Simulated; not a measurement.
RuCO tetrabenzoporphyrin (C37H20N4ORu). Charge 0, multiplicity 3. Geometry PBE-D4/def2-SVP; atoms count from 1.

Cartesian coordinates in Å:
```
C 3.812 0.972 5.461
C 3.217 -0.229 5.905
C 2.282 -0.906 5.103
C 1.958 -0.360 3.853
C 2.556 0.846 3.407
C 3.489 1.522 4.212
C 2.000 1.117 2.094
C 2.318 2.217 1.303
C 1.790 2.534 0.054
N 0.841 1.778 -0.641
C 0.577 2.418 -1.829
C -0.311 1.982 -2.819
C -1.114 0.837 -2.754
N -1.140 -0.074 -1.724
C -2.065 -1.070 -2.054
C -2.379 -2.174 -1.266
C -1.855 -2.487 -0.015
N -0.893 -1.740 0.673
C -0.638 -2.374 1.865
C 0.272 -1.954 2.842
C 1.053 -0.793 2.790
N 1.087 0.111 1.756
C -1.472 -3.569 1.976
C -1.606 -4.543 2.975
C -2.517 -5.592 2.767
C -3.279 -5.661 1.580
C -3.150 -4.687 0.579
C -2.239 -3.637 0.784
C -2.664 -0.769 -3.342
C -3.635 -1.417 -4.123
C -3.994 -0.842 -5.352
C -3.399 0.360 -5.795
C -2.429 1.011 -5.014
C -2.066 0.438 -3.788
C 1.365 3.646 -1.911
C 1.460 4.648 -2.887
C 2.335 5.722 -2.657
C 3.099 5.791 -1.472
C 3.005 4.791 -0.491
C 2.131 3.714 -0.719
H 4.543 1.483 6.107
H 3.489 -0.638 6.889
H 1.820 -1.841 5.455
H 3.959 2.460 3.877
H 3.058 2.918 1.714
H -0.405 2.607 -3.716
H -3.130 -2.867 -1.671
H 0.363 -2.577 3.741
H -1.015 -4.494 3.902
H -2.638 -6.371 3.535
H -3.986 -6.494 1.440
H -3.751 -4.751 -0.341
H -4.107 -2.353 -3.788
H -4.751 -1.334 -5.981
H -3.700 0.789 -6.762
H -1.970 1.949 -5.364
H 0.866 4.601 -3.812
H 2.429 6.520 -3.409
H 3.779 6.642 -1.315
H 3.604 4.856 0.429
Ru 0.100 -0.072 -0.060
C 1.393 -0.999 -0.838
O 2.249 -1.614 -1.354
```

In the def2 sets Ru takes a core potential; there is no spin–orbit coupling. Single mean-field runs in def2-SVP are fitted with def2-universal-jkfit. At PBE0-D4/def2-SVP a singlet of charge 0 lies 1.67 eV below the triplet, each at its own geometry.

(1) Estimate the Mulliken populations of the heavy atoms from the PBE0/def2-SVP orbitals of the program.

(2) Where does the spin sit?

(3) And the Mayer bond orders between heavy atoms (over 0.3, the first 40 of 54)?

Results:

(1) 
```json
{"atom": "C1", "charge (e)": "-0.01", "spin (α − β)": "-0.02", "d electrons": "–"}
{"atom": "C2", "charge (e)": "-0.02", "spin (α − β)": "0.08", "d electrons": "–"}
{"atom": "C3", "charge (e)": "-0.03", "spin (α − β)": "-0.02", "d electrons": "–"}
{"atom": "C4", "charge (e)": "-0.02", "spin (α − β)": "0.06", "d electrons": "–"}
{"atom": "C5", "charge (e)": "0.00", "spin (α − β)": "-0.06", "d electrons": "–"}
{"atom": "C6", "charge (e)": "-0.04", "spin (α − β)": "0.08", "d electrons": "–"}
{"atom": "C7", "charge (e)": "0.20", "spin (α − β)": "0.32", "d electrons": "–"}
{"atom": "C8", "charge (e)": "-0.11", "spin (α − β)": "-0.21", "d electrons": "–"}
{"atom": "C9", "charge (e)": "0.20", "spin (α − β)": "0.32", "d electrons": "–"}
{"atom": "N10", "charge (e)": "-0.40", "spin (α − β)": "0.00", "d electrons": "–"}
{"atom": "C11", "charge (e)": "0.24", "spin (α − β)": "0.10", "d electrons": "–"}
{"atom": "C12", "charge (e)": "-0.16", "spin (α − β)": "0.16", "d electrons": "–"}
{"atom": "C13", "charge (e)": "0.24", "spin (α − β)": "0.10", "d electrons": "–"}
{"atom": "N14", "charge (e)": "-0.40", "spin (α − β)": "0.00", "d electrons": "–"}
{"atom": "C15", "charge (e)": "0.20", "spin (α − β)": "0.32", "d electrons": "–"}
{"atom": "C16", "charge (e)": "-0.11", "spin (α − β)": "-0.21", "d electrons": "–"}
{"atom": "C17", "charge (e)": "0.20", "spin (α − β)": "0.32", "d electrons": "–"}
{"atom": "N18", "charge (e)": "-0.40", "spin (α − β)": "0.00", "d electrons": "–"}
{"atom": "C19", "charge (e)": "0.24", "spin (α − β)": "0.10", "d electrons": "–"}
{"atom": "C20", "charge (e)": "-0.16", "spin (α − β)": "0.16", "d electrons": "–"}
{"atom": "C21", "charge (e)": "0.24", "spin (α − β)": "0.10", "d electrons": "–"}
{"atom": "N22", "charge (e)": "-0.40", "spin (α − β)": "0.00", "d electrons": "–"}
{"atom": "C23", "charge (e)": "-0.02", "spin (α − β)": "0.06", "d electrons": "–"}
{"atom": "C24", "charge (e)": "-0.03", "spin (α − β)": "-0.02", "d electrons": "–"}
{"atom": "C25", "charge (e)": "-0.02", "spin (α − β)": "0.08", "d electrons": "–"}
{"atom": "C26", "charge (e)": "-0.01", "spin (α − β)": "-0.02", "d electrons": "–"}
{"atom": "C27", "charge (e)": "-0.04", "spin (α − β)": "0.08", "d electrons": "–"}
{"atom": "C28", "charge (e)": "0.00", "spin (α − β)": "-0.06", "d electrons": "–"}
{"atom": "C29", "charge (e)": "0.00", "spin (α − β)": "-0.06", "d electrons": "–"}
{"atom": "C30", "charge (e)": "-0.04", "spin (α − β)": "0.08", "d electrons": "–"}
{"atom": "C31", "charge (e)": "-0.01", "spin (α − β)": "-0.02", "d electrons": "–"}
{"atom": "C32", "charge (e)": "-0.02", "spin (α − β)": "0.08", "d electrons": "–"}
{"atom": "C33", "charge (e)": "-0.03", "spin (α − β)": "-0.02", "d electrons": "–"}
{"atom": "C34", "charge (e)": "-0.02", "spin (α − β)": "0.06", "d electrons": "–"}
{"atom": "C35", "charge (e)": "-0.02", "spin (α − β)": "0.06", "d electrons": "–"}
{"atom": "C36", "charge (e)": "-0.03", "spin (α − β)": "-0.02", "d electrons": "–"}
{"atom": "C37", "charge (e)": "-0.02", "spin (α − β)": "0.08", "d electrons": "–"}
{"atom": "C38", "charge (e)": "-0.01", "spin (α − β)": "-0.02", "d electrons": "–"}
{"atom": "C39", "charge (e)": "-0.04", "spin (α − β)": "0.08", "d electrons": "–"}
{"atom": "C40", "charge (e)": "0.00", "spin (α − β)": "-0.06", "d electrons": "–"}
{"atom": "Ru61", "charge (e)": "0.35", "spin (α − β)": "0.00", "d electrons": "6.77"}
{"atom": "C62", "charge (e)": "0.27", "spin (α − β)": "0.00", "d electrons": "–"}
{"atom": "O63", "charge (e)": "-0.13", "spin (α − β)": "0.00", "d electrons": "–"}
```
Mulliken values depend strongly on the basis.

(2) Summed by element: C 2.04, N -0.01, H -0.03, Ru 0.00, O 0.00, of 2 unpaired in all. Largest on single atoms: C9 0.32, C17 0.32, C7 0.32.

(3) N10–Ru61 0.59 (2.08 Å); N14–Ru61 0.59 (2.08 Å); N18–Ru61 0.59 (2.08 Å); N22–Ru61 0.59 (2.08 Å); Ru61–C62 1.55 (1.77 Å); C1–C2 1.36 (1.41 Å); C1–C6 1.41 (1.40 Å); C2–C3 1.39 (1.40 Å); C3–C4 1.38 (1.40 Å); C4–C5 1.32 (1.42 Å); C4–C21 1.04 (1.46 Å); C5–C6 1.35 (1.41 Å); C5–C7 1.07 (1.45 Å); C7–C8 1.38 (1.39 Å); C7–N22 1.15 (1.40 Å); C8–C9 1.38 (1.39 Å); C9–N10 1.15 (1.40 Å); C9–C40 1.07 (1.45 Å); N10–C11 1.28 (1.37 Å); C11–C12 1.35 (1.40 Å); C11–C35 1.04 (1.46 Å); C12–C13 1.35 (1.40 Å); C13–N14 1.28 (1.37 Å); C13–C34 1.04 (1.46 Å); N14–C15 1.15 (1.40 Å); C15–C16 1.38 (1.39 Å); C15–C29 1.07 (1.45 Å); C16–C17 1.38 (1.39 Å); C17–N18 1.15 (1.40 Å); C17–C28 1.07 (1.45 Å); N18–C19 1.28 (1.37 Å); C19–C20 1.35 (1.40 Å); C19–C23 1.04 (1.46 Å); C20–C21 1.35 (1.40 Å); C21–N22 1.28 (1.37 Å); C23–C24 1.38 (1.40 Å); C23–C28 1.32 (1.42 Å); C24–C25 1.39 (1.40 Å); C25–C26 1.36 (1.41 Å); C26–C27 1.41 (1.40 Å).
